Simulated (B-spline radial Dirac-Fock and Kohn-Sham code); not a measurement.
## The N1 (4s) level from Fr to Lr

Calculated with a radial B-spline solver, using relaxed Dirac-Fock hole states (ΔSCF) with Breit and QED corrections and a finite nucleus. Free neutral atoms, energies in eV. Correlation and solid-state effects are left out. Relaxation, Breit and QED are contributions to the binding energy. "Screened" places the removed electron in the lowest shell with room, a model of an edge from the Fermi level; tabulated edges (Elam, Ravel and Sieber 2002) are for the standard state, and for monatomic gases they compare with the unscreened value. A dash: no value, or a hole state left out as unreliable.

```
  Z  element  binding  relaxation  Breit    QED  screened  tabulated edge
 87       Fr   1163.2       -15.7  -1.91  -2.02    1158.9            1153
 88       Ra   1223.2       -15.7  -2.03  -2.12    1219.7            1208
 89       Ac   1283.4       -16.1  -2.16  -2.24    1278.1            1269
 90       Th   1344.9       -16.3  -2.29  -2.36    1338.7            1330
 91       Pa   1396.7       -17.6  -2.47  -2.49    1391.3            1387
 92        U   1454.8       -18.1  -2.63  -2.62    1449.4            1439
 93       Np   1514.2       -18.7  -2.79  -2.76    1508.8            1501
 94       Pu   1569.2       -19.8  -2.99  -2.91    1564.7            1559
 95       Am   1631.0       -20.2  -3.17  -3.06    1626.5            1620
 96       Cm   1700.2       -20.2  -3.33  -3.21    1694.9            1684
 97       Bk   1758.9       -21.1  -3.55  -3.37    1754.7            1748
 98       Cf   1825.2       -21.6  -3.75  -3.54    1821.0            1813
 99       Es   1893.0       -22.1  -3.97  -3.71    1889.0               –
100       Fm   1962.6       -22.5  -4.19  -3.88    1958.6               –
101       Md   2033.9       -23.0  -4.42  -4.07    2030.1               –
102       No   2107.0       -23.5  -4.67  -4.26    2103.3               –
103       Lr   2192.6       -23.3  -4.90  -4.44    2185.6               –
```

Problem. With what power of Z do the binding energy and the Breit term grow over this range?

Solution. Between the end points the binding energy grows as Z^3.75 and the Breit term as Z^5.58.
